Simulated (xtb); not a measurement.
xtb input:

```bash
xtb mol.xyz --gfn 2 --sp --chrg 1 --uhf 1
```
mol.xyz:
```
11

N     -2.03479969    -1.22042638     0.33669164
C     -0.83308426    -0.54156998     0.11399489
C      0.43106443    -1.20835190     0.09614526
C      1.47770298    -0.35090753    -0.06654370
S      0.95587322     1.27746551    -0.19134513
C     -0.69748565     0.81418471    -0.03677242
H     -2.85891869    -0.70740508     0.06342144
H     -2.05299172    -2.15669199    -0.03857130
H      0.54282284    -2.27777891     0.20973669
H      2.52650625    -0.59255054    -0.11375731
H     -1.47697739     1.55783144    -0.05709285
```

**Question.** Which total energy does the run end on?

**Answer.** -16.78252 Eh (GFN2-xTB).
